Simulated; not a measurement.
Relaxation of a periodic cell of 13 atoms, Sn₄PdSe₈ (surface 1T-SnSe2 monolayer, adsorbate Pd), to a largest force component of 0.03 eV/Å in at most 60 steps.

All numbers below come from DFT PBE, scalar-relativistic, plane waves, PAW. Settings: cutoff 420 eV, k mesh 2x2x1, gaussian smearing 0.02 eV, no spin polarisation.

```xyz
13
Lattice="7.7400 0.0000 0.0000 -3.8700 6.7030 0.0000 0.0000 0.0000 15.9000" Properties=species:S:1:pos:R:3
Sn 0.000 0.000 2.450
Se 1.935 1.117 3.900
Se 0.000 2.234 1.000
Sn -1.935 3.352 2.450
Se 0.000 4.469 3.900
Se -1.935 5.586 1.000
Sn 3.870 0.000 2.450
Se 5.805 1.117 3.900
Se 3.870 2.234 1.000
Sn 1.935 3.352 2.450
Se 3.870 4.469 3.900
Se 1.935 5.586 1.000
Pd 3.854 0.920 5.720
```

Where does it end, and by what steps?

It converged. Limits of this set-up: coarse k mesh, slab without dipole correction. After 9 steps the energy has fallen by 1.832 eV; Pd13 moved furthest, 1.25 Å. Joined: Se11–Pd13 (3.99 → 2.47 Å).

```tsv
step	energy less start (eV)	largest force component (eV/Å)	accepted
0	0.0000	2.005	yes
1	-1.1422	0.535	yes
2	-1.2766	0.446	yes
3	-1.3760	0.383	yes
4	-1.4723	0.416	yes
5	-1.5835	0.450	yes
6	-1.7049	0.426	yes
7	-1.8029	0.154	yes
8	-1.8305	0.081	yes
9	-1.8318	0.027	yes
```

```xyz
13
Lattice="7.7400 0.0000 0.0000 -3.8700 6.7030 0.0000 0.0000 0.0000 15.9000" Properties=species:S:1:pos:R:3
Sn -0.001 -0.102 2.420
Se 2.046 1.081 4.152
Se -0.001 2.158 0.856
Sn -1.926 3.256 2.440
Se -0.001 4.368 4.067
Se -1.914 5.472 0.855
Sn 3.869 -0.114 2.440
Se 5.692 1.081 4.151
Se 3.869 2.133 0.855
Sn 1.923 3.256 2.440
Se 3.869 4.240 4.150
Se 1.912 5.472 0.855
Pd 3.869 2.134 5.438
```

Whether the end is a true minimum wasn't checked by a vibrational analysis.

The run took 38 s on 4 threads of Intel(R) Xeon(R) 6975P-C (Granite Rapids) (shared host), peak memory 2.2 GiB.
